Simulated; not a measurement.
The numbers below are computed, except where a source is named.
Valence configurations of Am I (all share [Rn]). Code: a radial shooting solver on a logarithmic mesh with Libxc functionals. Model: scalar-relativistic Kohn-Sham, BLYP, spin-polarised, spherical densities, point nucleus; open shells are filled with parallel spins first (spin-orbit coupling, left out, can overturn this in heavy ions). Energies are relative to 5f7 7s2; eigenvalues in eV for spin up.

| valence | E (eV) | moment (Bohr magnetons) | e(5f) | e(6d) | e(7p) | e(7s) |
|---|---|---|---|---|---|---|
| 5f7 7s2 | 0.000 | 7 | -3.359 | - | - | -3.905 |
| 5f7 6d0.5 7s1.5 | 1.062 | 8 | -3.030 | -1.215 | - | -3.906 |
| 5f6.5 6d0.5 7s2 | 1.363 | 7 | -5.100 | -1.806 | - | -4.241 |
| 5f6 6d1 7s2 | 3.348 | 7 | -6.847 | -2.294 | - | -4.523 |
| 5f6 7s2 7p1 | 5.013 | 7 | -9.483 | - | -1.925 | -5.861 |
| 5f7 7p2 | 6.017 | 9 | -6.253 | - | -2.258 | - |
| 5f6 7p3 | 12.496 | 9 | -12.055 | - | -3.090 | - |

NIST lists [Rn] 5f7 7s2 as the ground configuration; this level of theory agrees among the configurations tried. The energies are those of spherical high-spin densities, not of single terms. No valid solution was reached for [Rn] 5f8 7s1; [Rn] 5f9; [Rn] 5f8 7p1.

Time and hardware: 10 timed runs behind this (3 unconverged or failed) lasted 0.33 to 3.7 s of wall time each (median 0.37 s), on one thread (processor not recorded).
